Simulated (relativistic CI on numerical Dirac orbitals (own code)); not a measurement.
# Sensitivity of the levels of Og100+ to α and to the nuclear radius

Computed by Dirac-Coulomb-Breit CI, separate exchange-only KLI orbitals for each configuration, derivatives by finite differences, unscaled Slater integrals, QED left out (own radial code, finite nucleus).

Configurations in the expansion (outside the closed core [Ne]): 3s²3p⁶, 3s²3p⁵3d, 3s3p⁶3d, 3s²3p⁵4s, 3p⁶3d², 3p⁵3d³, 3p⁵3d²4s. Double excitations out of closed p, d and f shells are left out; levels of such configurations are missing from the list, as are those of other unlisted configurations, and high levels can miss mixing partners.

With x = (α/α₀)² − 1 an excitation energy changes as ω = ω₀ + qx; K = 2q/ω₀ is the relative enhancement. Terms are leading LS components, so labels can repeat. The field-shift factor is F = δν/δ⟨r²⟩ for the transition from the lowest level.

Lowest level 3s²3p⁶ ¹S0.

```csv
Level,ω₀ (cm⁻¹),q (cm⁻¹),F (GHz/fm²)
3s²3p⁵3d ³P°0,3629874,521000,1800
3s²3p⁵3d ³F°3,3814164,474400,1810
3s²3p⁵3d ³P°1,3814199,517900,1820
3s²3p⁵3d ³D°2,3893662,506000,1820
3s²3p⁵3d ³F°4,9103264,6.178e+06,4180
3s²3p⁵3d ¹D°2,9199568,6.208e+06,4190
3s²3p⁵3d ³D°3,9354637,6.213e+06,4210
3s²3p⁵3d ¹P°1,9782302,6.264e+06,4210
3s²3p⁵3d ³F°2,35991884,6.376e+07,-183000
3s²3p⁵3d ³D°1,36599149,6.401e+07,-183000
3s3p⁶3d ³D1,39631275,6.186e+07,-665000
3s3p⁶3d ³D2,39749593,6.19e+07,-665000
3s²3p⁵3d ³P°2,41447372,6.96e+07,-180000
3s²3p⁵3d ³F°3,41513164,6.958e+07,-180000
3s3p⁶3d ³D3,45021916,6.759e+07,-662000
3s3p⁶3d ¹D2,45260616,6.772e+07,-664000
3s²3p⁵4s ³P°2,49971386,-2.067e+07,266000
3s²3p⁵4s ¹P°1,50041975,-2.061e+07,265000
3p⁶3d² ³F2,79531829,1.239e+08,-1.33e+06
3p⁶3d² ³P0,79929922,1.239e+08,-1.33e+06
3s²3p⁵4s ³P°0,82393434,4.292e+07,80700
3s²3p⁵4s ³P°1,82416803,4.291e+07,80800
3p⁵3d³ ³D°2,83210995,1.244e+08,-1.33e+06
```

At this charge energies of transitions that change n are usually good to better than 1 %, and those within a shell (Δn = 0) to a few per cent.

Question: Which transition from the lowest level has the largest |K|?

Answer: 3s²3p⁵3d ³F°2 at 35991884 cm⁻¹, K = 3.54.
